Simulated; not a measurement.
`BCN=C` + `[OH][SbH2]` → `C=NC[O][SbH2]` + BH₃  (substitution at a C–B bond)

Gas-phase electronic energies from the program, PBE0-D4/def2-TZVP geometries. CCSD(T)/CBS is the MP2 limit (def2-TZVPP, def2-QZVPP) plus CCSD(T) − MP2 in def2-TZVPP, frozen cores. This one scheme is used for every species. DFT in def2-TZVPP. B3LYP here is the variant with VWN-RPA as its local correlation; programs differ in this. def2 core potentials past Kr. For Sb outer-core shells are correlated without core-valence functions, which leaves a few kJ/mol of doubt a bond. Each species was taken in one conformer, which may not be the lowest.

**Question.** Is it downhill or uphill in electronic energy at CCSD(T)/CBS, and by how much? (An estimate is asked.)

**Answer.** Computed: Uphill: ΔE = +0.71 eV.

**Question.** What do these levels give: PBE-D4, B3LYP-D4, ωB97X-V, ωB97M-V, B2PLYP, PBE, B3LYP, SCS-MP2/def2-TZVPP, HF/def2-QZVPP, MP2/def2-QZVPP, MP2/CBS(def2), CCSD/CBS(def2)? (Best estimate.)

**Answer.** Computed: PBE-D4 0.77, B3LYP-D4 0.68, ωB97X-V 0.68, ωB97M-V 0.73, B2PLYP 0.73, PBE 0.83, B3LYP 0.78, SCS-MP2/def2-TZVPP 0.66, HF/def2-QZVPP 0.66, MP2/def2-QZVPP 0.72, MP2/CBS(def2) 0.74, CCSD/CBS(def2) 0.73 eV.

Largest T1 diagnostic among the species: 0.014.

The D4 term adds −0.10 eV with B3LYP and −0.05 eV with PBE0; it sums over pairs of atoms, weighted by their polarisabilities, and B3LYP, whose exchange is more repulsive, gets the larger term.

Wall-clock times of runs on species here (4 to 11 atoms): PBE-D4/def2-TZVPP single point (4 runs), 0.65 to 2.8 s each; CCSD(T)/def2-TZVPP single point (4 runs), 0.85 s to 4.2 min each. They ran on 2 to 4 threads of Arm Neoverse V1 or Arm Neoverse V2 (where recorded). Some hosts were shared, so the times are rough. The program was a development build.
